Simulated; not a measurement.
`BC(=C)C[SiH3]` + `[OH][Cd][Cl]` → `[SiH3][O][Cd][Cl]` + `BC(=C)C` at 600 K and 1 bar (ligand exchange at the Si–C bond).

Computed with an electronic-structure code on PBE0-D4/def2-TZVP structures; ΔE is electronic, products minus reactants. CBS: MP2 limit from def2 TZ/QZ plus the TZ coupled-cluster correction, frozen cores. def2 core potentials past Kr. For Cd outer-core shells are correlated without core-valence functions, which leaves a few kJ/mol of doubt a bond. One conformer a species, not always the lowest.

```tsv
species	CCSD(T)/CBS energy (Eh)	H − E (kJ/mol)	S (J/(mol·K))
`BC(=C)C[SiH3]`	-433.40433	350.0	462.4
`[OH][Cd][Cl]`	-703.31715	70.9	345.8
`[SiH3][O][Cd][Cl]`	-993.63708	131.3	440.6
`BC(=C)C`	-143.12562	290.6	379.6
```

H − E and S are ideal-gas, rigid-rotor, harmonic terms from PBE0-D4/def2-TZVP, for one conformer and one mirror image of each species. 1 Eh = 2625.50 kJ/mol, R = 8.31446 J/(mol·K).

Task: By hand: ΔE, ΔH, ΔS and ΔG.

Result: ΔE = (-993.63708) + (-143.12562) − (-433.40433) − (-703.31715) = -0.04122 Eh = -108.2 kJ/mol. Δ(H − E) = 131.3 + 290.6 − 350.0 − 70.9 = 1.0, so ΔH = -107.2 kJ/mol. ΔS = 440.6 + 379.6 − 462.4 − 345.8 = 12.0 J/(mol·K). ΔG = -107.2 − 600 × (12.0)/1000 = -114.4 kJ/mol.

Task: By hand: the equilibrium constant, and the temperature at which ΔG would vanish if ΔH and ΔS stayed fixed.

Result: log₁₀ K = −ΔG/(RT ln 10) = 10.0. ΔH and −TΔS have one sign here, so there is no such temperature.

The number of gas molecules stays the same, so ΔS is small and ΔH decides. A doubt of 5 kJ/mol in ΔE shifts log₁₀ K by 0.4 here. Other conformers and mirror images would add mixing entropy, several J/(mol·K) or more a flexible species. Modes under 60 cm⁻¹, often nearly free rotors, make the harmonic entropy too high. These are equilibria of isolated gas molecules and say nothing of rates. Largest T1 diagnostic: 0.015 (customary marks: 0.02 for closed shells, 0.045 for open ones).

ΔS is within the doubt of such terms, so its sign, and with it that verdict, could turn.

Wall times of runs on species here (4 to 14 atoms): PBE0-D4/def2-TZVP relaxation (4 runs), 14 to 68 s each; PBE0-D4/def2-TZVP vibrational analysis (4 runs), 23 s to 3.2 min each. They ran on 2 to 4 threads of various Arm Neoverse and Intel Xeon processors (where recorded). Some hosts were shared, and the program was a development build.
